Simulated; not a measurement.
C₃H₅BCl₂, SMILES `C=CCB(Cl)Cl`, one more setting.

```yaml
crystal:
  periodic: [false, false, false]
  atoms:
    - {symbol: C, position_ang: [-1.225551, -1.102465, 0.789130]}
    - {symbol: C, position_ang: [-0.698859, -0.484127, -0.258823]}
    - {symbol: C, position_ang: [0.764505, -0.189780, -0.429665]}
    - {symbol: B, position_ang: [0.962571, 1.344884, -0.203014]}
    - {symbol: Cl, position_ang: [1.601410, 1.965586, 1.298950]}
    - {symbol: Cl, position_ang: [0.483141, 2.492984, -1.434312]}
    - {symbol: H, position_ang: [-2.293400, -1.269268, 0.864857]}
    - {symbol: H, position_ang: [-0.608288, -1.468226, 1.603474]}
    - {symbol: H, position_ang: [-1.351567, -0.123494, -1.050019]}
    - {symbol: H, position_ang: [1.078580, -0.454824, -1.444829]}
    - {symbol: H, position_ang: [1.352759, -0.768170, 0.284850]}
basis:
  gaussian: {orbitals: cc-pVTZ-DK, point_charges: [{charge: 1.00, position_ang: [4.705, 0.961, 0.159]}]}
magnetization: {spin_polarized: true, initial_magnetization: 2}
hamiltonian: {xc: {name: B3LYP5}}
```

```sh
$ dft run in.yaml --threads 4 --pin off --events-out ev --progress --plain --max-ram 10444MiB
```

It prints (some lines left out):

```
Functional definition: B3LYP5
  name "B3LYP5"
  cite "Stephens, Devlin, Chabalowski & Frisch, J. Phys. Chem. 98, 11623 (1994) doi:10.1021/j100096a001"
  cite "Becke, Phys. Rev. A 38, 3098 (1988) doi:10.1103/PhysRevA.38.3098"
  cite "Lee, Yang & Parr, Phys. Rev. B 37, 785 (1988) doi:10.1103/PhysRevB.37.785"
  cite "Vosko, Wilk & Nusair, Can. J. Phys. 58, 1200 (1980) doi:10.1139/p80-159"
  parameter a0 = 0.2
  parameter ax = 0.72
  parameter ac = 0.81
  exchange = (1 - a0 - ax)*slater_x + ax*b88_x + a0*exact_x
  correlation = (1 - ac)*vwn5_c + ac*lyp_c
1588 factors; their error is unknown
mean field evaluation 1: about -28967.5461 eV, gradient 5.7e1 eV
mean field evaluation 2: about -28822.3293 eV, gradient 1.4e2 eV
mean field evaluation 4: about -28982.1003 eV, gradient 3.1e1 eV
mean field evaluation 8: about -28987.9232 eV, gradient 6.1e-1 eV
mean field evaluation 16: about -28988.0488 eV, gradient 2.6e-2 eV
mean field -28988.04880808 eV, -1065.2911448918 hartree, gradient 6.3e-5 eV, S^2 2.007131; 2 other end points of the search recorded, 0 dependent functions left out
reference -28988.04909223 eV, -1065.2911553341 hartree; 32, 30 occupied and 226, 228 virtual orbitals, 1588 factors
Total energy: -28988.04909223 eV, -1065.2911553341 hartree
Relativity: scalar
```

It took 8 s on 4 threads of an Arm Neoverse V2 on a shared host, with 1.1 GiB of host memory at the peak.
